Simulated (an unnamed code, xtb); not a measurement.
# Ligand exchange: C2H9NSi + BH(CH3)(OH) → C2H8OSi + BH(CH3)(NH2)

Species: C2H9NSi `CC[SiH2]N`, singlet; BH(CH3)(OH), singlet; C2H8OSi `CC[SiH2]O`, singlet; BH(CH3)(NH2), singlet. The partners trade NH2 for OH: Si–NH2 and B–OH bonds give way to Si–OH and B–NH2.

Shapes, held fixed at every level: PBE0-D4/def2-TZVP. Flexible molecules stand in one conformer, not always the lowest. Programs: unnamed code, xtb 6.7.1. The zero-point and thermal change to 298 K, harmonic and unscaled (PBE0-D4/def2-TZVP), is +1.4 kJ/mol.

| level | kind | ΔH(298 K) (kJ/mol) | less CCSD(T)/CBS estimate | core time (sum over the molecules) |
| --- | --- | --- | --- | --- |
| GFN2-xTB | semi-empirical | -51.4 | -14.2 | – |
| HF/def2-TZVPP | Hartree–Fock | -36.1 | +1.1 | – |
| r2SCAN-D4/def2-TZVPP | meta-GGA | -37.7 | -0.5 | 53 s |
| r2SCAN0-D4/def2-TZVPP | global hybrid | -37.5 | -0.3 | 50 s |
| wB97X-V/def2-TZVPP | range-separated hybrid | -36.1 | +1.1 | 83 s |
| CCSD(T)/def2-SVP | coupled cluster or CI | -27.6 | +9.6 | 39 s |
| CCSD/def2-SVP | coupled cluster or CI | -27.6 | +9.6 | – |
| CCSD(T)/def2-TZVPP | coupled cluster or CI | -36.7 | +0.5 | 17 min |
| CCSD(T)/CBS estimate | coupled cluster or CI | -37.2 | 0.0 | 21 min |

The highest level, CCSD(T)/CBS estimate, gives ΔH(298 K) = -37.2 kJ/mol; the levels span -51.4 to -27.6. The column of differences is taken from that level and isn't an error. No measured value is set beside it here. The CBS estimate extrapolates MP2 from def2-TZVPP and def2-QZVPP and adds CCSD(T) − MP2 in the triple-zeta set, cores frozen. Core time is wall time times threads, on shared x86 and Arm servers, and rough.

Time and hardware: 1 to 4 threads of various Arm Neoverse and Intel Xeon processors (where recorded). For example: PBE0-D4/def2-TZVP vibrational analysis in the unnamed code (4 runs, 8 to 13 atoms), 39 s to 2.2 min each on 2 to 4 threads. Some hosts were shared, so the times are rough. The unnamed code was a development build.
